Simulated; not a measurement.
Reactions of AlClH₇NSi₂, SMILES `[SiH3][N]([SiH3])[AlH][Cl]`.

Gas-phase electronic energies from the program, PBE0-D4/def2-TZVP geometries. CCSD(T)/CBS is the MP2 limit (def2-TZVPP, def2-QZVPP) plus CCSD(T) − MP2 in def2-TZVPP, frozen cores. This one scheme is used for every species. For Se outer-core shells are correlated without core-valence functions, which leaves a few kJ/mol of doubt a bond. Scalar relativity is left out up to krypton. One conformer a species, not always the lowest.

```csv
reaction,CCSD(T)/CBS(def2) (kcal/mol)
`[SiH3][N]([SiH3])[AlH][Cl]` + `C[SiH](C)[NH][AlH2]` → `[CH3][AlH][N]([SiH3])[SiH3]` + `C[SiH](Cl)[NH][AlH2]`,?
`[SiH3][N]([SiH3])[AlH][Cl]` + HCl → `[Cl][AlH][Cl]` + `[SiH3]N[SiH3]`,?
`[SiH3][N]([SiH3])[AlH][Cl]` + `F[SiH3]` → `F[SiH2][AlH][Cl]` + `[SiH3]N[SiH3]`,28.9
`[SiH3][N]([SiH3])[AlH][Cl]` + `CCO` → `CCO[SiH3]` + `[SiH3][NH][AlH][Cl]`,-7.6
`[SiH3][N]([SiH3])[AlH][Cl]` + CH₃SH → `C[S][AlH][Cl]` + `[SiH3]N[SiH3]`,?
`[SiH3][N]([SiH3])[AlH][Cl]` + `CSS` → `CSS[SiH3]` + `[SiH3][NH][AlH][Cl]`,-0.7
`[SiH3][N]([SiH3])[AlH][Cl]` + `ClB[SeH]` → `[SiH3][Se]BCl` + `[SiH3][NH][AlH][Cl]`,-0.5
`[SiH3][N]([SiH3])[AlH][Cl]` + `N[SiH3]` → `[SiH3][NH][AlH][Cl]` + `[SiH3]N[SiH3]`,0.3
`[SiH3][N]([SiH3])[AlH][Cl]` + `CCC(C)(C)C` → `CC(C)(C)[CH2][AlH][Cl]` + `CN([SiH3])[SiH3]`,37.3
`[SiH3][N]([SiH3])[AlH][Cl]` + `[AlH2][SeH]` → `[AlH2][Se][SiH3]` + `[SiH3][NH][AlH][Cl]`,-2.2
```

Q: Fill in the missing values. (Estimate.)

A: the program gave: `[SiH3][N]([SiH3])[AlH][Cl]` + `C[SiH](C)[NH][AlH2]` → `[CH3][AlH][N]([SiH3])[SiH3]` + `C[SiH](Cl)[NH][AlH2]`: +12.8 kcal/mol; `[SiH3][N]([SiH3])[AlH][Cl]` + HCl → `[Cl][AlH][Cl]` + `[SiH3]N[SiH3]`: -12.9 kcal/mol; `[SiH3][N]([SiH3])[AlH][Cl]` + CH₃SH → `C[S][AlH][Cl]` + `[SiH3]N[SiH3]`: -0.4 kcal/mol.

Largest T1 diagnostic: 0.012, for `[SiH3][Se]BCl`.

Wall times of runs on species here (2 to 20 atoms): PBE0-D4/def2-TZVPP single point (24 runs), 0.2 to 14 s each on 2 to 4 threads, plus one NVIDIA H100 GPU for 4 of the runs; PBE0-D4/def2-TZVP vibrational analysis (18 runs), 1.5 s to 3.2 min each on 2 to 4 threads, plus one NVIDIA H100 GPU for one of the runs. They ran on various AMD EPYC, Arm Neoverse and Intel Xeon processors (where recorded). Some hosts and some GPUs were shared, so the times are rough. The program was a development build.
